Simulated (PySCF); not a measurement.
Two-component Hartree-Fock for Cm(51+) (curium, charge +51)

Start: [Kr] 4d9; 4d3/2 filled at m_j = -3/2, -1/2, +1/2, +3/2; 4d5/2 filled at m_j = -3/2, -1/2, +1/2, +3/2, +5/2. Calculated with PySCF 2.14 in an even-tempered Gaussian basis (16 s from 7.7 bohr⁻², ratio 2.8; 14 p from 10 bohr⁻², ratio 2.8; 9 d from 10 bohr⁻², ratio 2.8; 3 f from 43 bohr⁻², ratio 3): generalised Hartree-Fock with the X2C-1e Hamiltonian and a Gaussian nucleus; one run each with spin-orbit coupling (SO) switched off, then screened by Boettger's factors.

```csv
spinor shell,electrons,"ε, spin-free (eV)","ε, screened SO (eV)",weight of nominal j (screened SO),"rms radius, screened SO (bohr)"
1s1/2,2,-131614.0,-131510.1,1.000,0.0143
2s1/2,2,-27254.6,-27221.3,1.000,0.0580
2p1/2,2,-22829.1,-26354.7,1.000,0.0484
2p3/2,4,-22829.1,-21617.1,1.000,0.0585
3s1/2,2,-8907.1,-8896.0,1.000,0.147
3p1/2,2,-7666.5,-8505.8,1.000,0.139
3p3/2,4,-7666.5,-7367.1,1.000,0.159
3d3/2,4,-6642.2,-6774.9,1.000,0.137
3d5/2,6,-6642.2,-6547.1,1.000,0.142
4s1/2,2,-3936.9,-3933.0,1.000,0.304
4p1/2,2,-3484.7,-3758.3,1.000,0.302
4p3/2,4,-3484.7,-3385.2,1.000,0.338
4d3/2,4,-3083.9,-3126.1,0.999,0.319
4d5/2,5,-3083.9,-3053.2,0.999,0.328
```

```
   quantity     spin-free   screened SO
E (hartree)  -29363.50744  -29479.01543
        M_J           5/2           5/2
       ⟨J²⟩         8.750         8.750
       ⟨L²⟩         6.000         6.288
       ⟨S²⟩         0.750         1.038
```

Each row is a mean over spinors that exchange with the open shell spreads, by up to 19.673 eV (4p3/2).

Breit and QED terms are absent; they matter most for the inner s and p1/2 levels.

Densities and radii are taken from the X2C orbitals without a picture-change correction, which distorts them close to the nucleus.

Without spin-orbit coupling the j labels of p, d and f shells carry no meaning; the spin-free column gives the mean over the occupied spinors of each nl shell.
